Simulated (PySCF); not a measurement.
mer-Mo(NH3)3(CO)3, C3H9MoN3O3 (singlet state).
SMILES: `[NH3]->[Mo](<-[NH3])(<-[NH3])(<-[C-]#[O+])(<-[C-]#[O+])<-[C-]#[O+]`

Theory: TDDFT PBE0/def2-SVPD, vertical, gas phase, core orbitals frozen in the response, def2 core potentials past Kr in PySCF. Isolated species at its PBE0-D3(BJ)/def2-SVP geometry, gas phase. Spin–orbit coupling is left out.

```
state  E (eV)  E (kJ/mol)  λ (nm)       f  |μ| (D)  main configurations (H = HOMO, L = LUMO)
   S1    2.06         198   603.0  0.0005     0.25                                 H→L (94%)
   S2    2.29         221   541.1  0.0004     0.22                               H→L+1 (97%)
   S3    2.33         224   533.2  0.0000     0.03                               H-1→L (90%)
   S4    2.67         257   465.0  0.0029     0.54                H-1→L+1 (59%), H-2→L (31%)
   S5    2.78         268   446.3   0.013     1.09                               H→L+2 (93%)
   S6    2.94         284   421.7  0.0000     0.03                             H-2→L+1 (92%)
   S7    3.10         300   399.3  0.0001     0.09                             H-1→L+2 (88%)
   S8    3.16         305   392.6   0.027     1.51  H-2→L (64%), H-1→L+1 (23%), H-2→L+2 (9%)
   S9    3.54         342   349.9  0.0002     0.12                               H→L+4 (94%)
  S10    3.60         347   344.3  0.0041     0.55                               H→L+3 (96%)
```

Triplets, Tamm–Dancoff:

```csv
state,E (eV),λ (nm),"main configurations (H = HOMO, L = LUMO)"
T1,1.98,625.0,"H→L+1 (85%), H-1→L+1 (8%)"
T2,2.00,621.3,H→L (92%)
T3,2.05,605.3,"H-1→L+1 (81%), H→L+1 (9%)"
T4,2.19,566.8,"H-1→L (79%), H-1→L+2 (14%)"
```

The lowest singlet lies at 2.06 eV (603 nm, visible) and is dark (f under 0.0005); its leading configuration is HOMO→LUMO (94%). The most intense listed level is S8 at 3.16 eV (393 nm, f = 0.027), 1.10 eV above S1. For S1 the Löwdin share of molybdenum is 57% in HOMO and 30% in LUMO; for S8 the Löwdin share of molybdenum is 49% in HOMO-2 and 30% in LUMO. Orbital energies (eV): HOMO-3 -9.42, HOMO-2 -4.97, HOMO-1 -4.51, HOMO -4.13, LUMO -1.01, LUMO+1 -0.65, LUMO+2 -0.05. Weighted by f, the mean energy of these states is 3.05 eV. 8 computed singlets (S1 to S8) lie in the visible range (380 to 750 nm), the largest f among them at 393 nm, f = 0.027; light of that wavelength is violet, and its complementary colour is yellow-green; a Tamm–Dancoff triplet lies at 625 nm, without intensity as long as spin–orbit coupling is left out. Only the lowest 10 singlets were computed, as vertical energies without vibronic structure.

Timing: the TDDFT PBE0/def2-SVPD run behind this (19 atoms in its input) took 2.5 min of wall time on one thread of Arm Neoverse V1, with a peak memory of 1.5 GiB. The host was shared with other jobs, which can slow a run.
